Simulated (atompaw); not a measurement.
# Cu: PAW (atompaw) pseudisation with PBEsol, scalar-relativistic reference atom.

atompaw 4.2.0.5 was run on this input:

```
Cu 29
GGA-PBESOL scalarrelativistic loggrid 1500 logderivrange -3 5 201
4 4 3 0 0 0
4 0 0
4 1 1
0 0 0
c
c
c
v
c
c
v
v
2
3.00 2.20 2.30 1.70
y
0.15
n
y
0.35
n
y
2.4
n
custom rrkj gramschmidtortho besselshape
bessel
3.00
3.00
3.00
3.00
1.00
1.00
PWSCFOUT
UPFDX 0.0125d0 UPFXMIN -7.d0 UPFZMESH 29.d0
END
```

Command:

```bash
atompaw < Cu.input > Cu.log
```

Output (summary file):

```
Completed calculations for Cu (AE)

 Exchange-correlation type: GGA, Perdew-Burke-Ernzerhof modified (PBEsol)

 Radial integration grid is logarithmic
 r0 =   2.8831811E-04 h =   8.3612251E-03   n =      1500 rmax =   8.0000000E+01

 Scalar relativistic calculation

 AEatom converged in  45 iterations
   nz     =  29.00
   delta  =       3.069581307561E-14

 All Electron Orbital energies:
  n  l      occupancy      energy
  1  0      2.0000000E+00 -6.5010315E+02
  2  0      2.0000000E+00 -7.8159671E+01
  3  0      2.0000000E+00 -8.5654340E+00
  4  0      0.0000000E+00 -4.4541337E-01
  2  1      6.0000000E+00 -6.7501516E+01
  3  1      6.0000000E+00 -5.4499865E+00
  4  1      1.0000000E+00 -1.2528183E-01
  3  2      1.0000000E+01 -5.2765154E-01

 Total energy
   Total                    :    -3306.67435927504539

 ---
 Completed calculations for Cu (SC)

 Exchange-correlation type: GGA, Perdew-Burke-Ernzerhof modified (PBEsol)

 Radial integration grid is logarithmic
 r0 =   2.8831811E-04 h =   8.3612251E-03   n =      1500 rmax =   8.0000000E+01

 Scalar relativistic calculation

 SCatom converged in   4 iterations
   nz     =  29.00
   delta  =       2.581266624517E-14

 Valence Electron Orbital energies:
  n  l      occupancy      energy
   4  0      0.0000000E+00 -4.4541337E-01
   4  1      1.0000000E+00 -1.2528183E-01
   3  2      1.0000000E+01 -5.2765154E-01

 Total energy
   Total                    :    -3306.67435927532733
   Valence                  :     -209.95612556364816

 PAW parameters:
       lmax =            2
         rc =    3.0172157082819684
        irc =         1108
   rc_shape =    2.2142959144224030
    rc_vloc =    2.3088416256513757
    rc_core =    1.7086404162736382
   Vloc: truncated form - Vps(r)=A.sin(qr)/r for r<rc
   Projector type: RRKJ pseudization + Gram-Schmidt ortho.
   Bessel compensation charge shape zeroed at   2.2143E+00

 Number of basis functions     6
 No.   n  nodes  l      Energy         Cp coeff         Occ
  1    4    3    0   -0.4454134E+00  0.1000000E+01  0.0000000E+00
  2  999    4    0    0.1500000E+00  0.2673695E-01  0.0000000E+00
  3    4    2    1   -0.1252818E+00  0.1000000E+01  0.1000000E+01
  4  999    3    1    0.3500000E+00  0.3688381E-01  0.0000000E+00
  5    3    0    2   -0.5276515E+00  0.1000000E+01  0.1000000E+02
  6  999    1    2    0.2400000E+01  0.1868646E+00  0.0000000E+00

 Eigenvalues of overlap operator (in the basis of projectors):
    1        1.20261895E-02
    2        1.06325431E-01
    3        7.60746181E-01
    4        8.38094374E-01
    5        3.74641835E+00
    6        5.08230447E+00

 Orbital leakage outside PAW augmentation regions
   orb  is_core?  %out_of_sphere
   1 0    T           0.00
   2 0    T          -0.00
   3 0    T           0.00
   4 0    F          36.35
   2 1    T          -0.00
   3 1    T           0.00
   4 1    F          74.48
   3 2    F           1.71

 Summary of PAW energies
   Total valence energy     :   -209.95612738698173
   Smooth energy            :     92.71516649686738
   One center               :   -302.67129388384910
   Smooth kinetic           :     89.89530724887831
   Vloc energy              :     13.35370009326598
   Smooth exch-corr         :    -12.17715066101275
   One-center xc            :   -120.01461553885440
```

The run took about 6.5 s on one core of a shared server CPU.
